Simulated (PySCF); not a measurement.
Compound: Al(THF)F3, C4H8AlF3O.
Z-matrix (Å and degrees, PBE0-D3(BJ)/def2-SVP geometry), rows numbered from 1:
```
Al
O   1  1.9083
C   2  1.4471  1  115.42
C   3  1.5334  2  105.54  1  -102.85
C   4  1.5388  3  104.69  2    -5.82
C   2  1.4452  1  116.83  3  -127.44
H   3  1.0998  2  107.18  1   136.55
H   3  1.0973  2  107.15  1    19.78
H   4  1.0973  3  111.10  2   113.92
H   4  1.0992  3  110.33  2  -126.26
H   5  1.0988  4  110.08  3    98.72
H   5  1.0985  4  113.15  3  -139.74
H   6  1.0970  2  106.66  1   -32.19
H   6  1.1019  2  107.49  1  -149.98
F   1  1.6628  2  102.97  3   -69.24
F   1  1.6693  2  100.11  3   166.78
F   1  1.6752  2   98.37  3    49.00
```

Lines to be assigned: C 1s: 291.70 (area 2), 293.37 (area 2) eV; O 1s: 540.63 eV; F 1s: 691.33 eV; Al 1s: 1568.16 eV.

Theory: PySCF, delta-SCF UKS SCAN, pcX-2 on the ionised atom, pcseg-1 elsewhere, spin-free X2C. Isolated species at its PBE0-D3(BJ)/def2-SVP geometry (one conformer only).

**Question.** Order the carbon atoms by C 1s binding energy.

**Answer.** 291.70 eV: C4/C5 (carbon bonded to 2 C and 2 H); 293.37 eV: C3/C6 (carbon bonded to C, O and 2 H). The listed C 1s values span 1.67 eV, from C4/C5 (bonded to 2 C and 2 H) to C3/C6 (bonded to O, C and 2 H).

Bonded neighbours of each site: Al1: 3 F and O; O2: 2 C and Al; C3/C6: O, C and 2 H; C4/C5: 2 C and 2 H; F15/F16/F17: Al.

**Question.** What is the longest wavelength that can ionise C 1s of C3/C6 vertically?

**Answer.** λ = hc/E = 12398.42 eV Å / 293.37 eV = 42.262 Å.

Topologically equivalent atoms share the value of their first member; where this conformer doesn't relate them by symmetry, their own values could differ.

Cost: the PySCF run behind this (17 atoms in its input) took 2.1 min of wall time on one thread of Intel Xeon at 2.7 GHz, with a peak memory of 0.89 GiB. The host was shared with other jobs, which can slow a run.
